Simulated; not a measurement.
Md L, configuration [Kr] 4d10 4f6 (the NIST ground configuration).

Method: scalar-relativistic Kohn-Sham, PBEsol, spin-polarised, spherical densities, finite nucleus; open shells are filled with parallel spins first (spin-orbit coupling, left out, can overturn this in heavy ions); Fermi nuclear charge, rms radius 5.89 fm (estimated from 0.836 A^(1/3) + 0.57 fm); computed with a radial shooting solver on a logarithmic mesh with Libxc functionals.

Energy parts (eV):
part                       energy
total                  -926256.47
kinetic                1146855.22
electron-nucleus      -2272723.50
Hartree                 212134.98
exchange-correlation    -12523.17

Orbitals (lengths in bohr, moments of r in powers of bohr):
| orbital | occ. | eigenvalue (eV) | <r^4> |
|---|---|---|---|
| 1s up | 1 | -148405.0 | 1.171e-07 |
| 1s down | 1 | -148405.0 | 1.171e-07 |
| 2s up | 1 | -30590.84 | 0.00001524 |
| 2s down | 1 | -30590.33 | 0.00001524 |
| 2p up | 3 | -24924.09 | 0.00001545 |
| 2p down | 3 | -24923.57 | 0.00001544 |
| 3s up | 1 | -9563.674 | 0.0005263 |
| 3s down | 1 | -9552.750 | 0.0005248 |
| 3p up | 3 | -8017.455 | 0.0006735 |
| 3p down | 3 | -8005.427 | 0.0006712 |
| 3d up | 5 | -6875.368 | 0.0005220 |
| 3d down | 5 | -6865.886 | 0.0005193 |
| 4s up | 1 | -4005.311 | 0.008770 |
| 4s down | 1 | -3989.917 | 0.008810 |
| 4p up | 3 | -3471.657 | 0.01200 |
| 4p down | 3 | -3457.740 | 0.01207 |
| 4d up | 5 | -3025.104 | 0.01317 |
| 4d down | 5 | -3011.222 | 0.01327 |
| 4f up | 6 | -2614.522 | 0.01034 |
| 4f down | 0 | -2597.699 | 0.01048 |

The highest occupied level is 4f up at -2614.5 eV. Spin moment in Bohr magnetons: 6. The density falls to 0.001 e/bohr^3 at r = 0.86 bohr. For comparison, the ionisation energy in NIST's Atomic Spectra Database is 2580 eV (theoretical). In exact Kohn-Sham theory the highest level is minus the ionisation energy, but local and semilocal functionals leave it too shallow, through self-interaction and a potential that decays too fast; potentials with the right tail come closer. Summed over all electrons, <r^2> = 2.502 bohr^2, which gives a Langevin (diamagnetic) susceptibility term of -1.98 x 10^-6 cm^3/mol.

The calculation behind this needed 0.2 s (wall time) on one thread (processor not recorded).
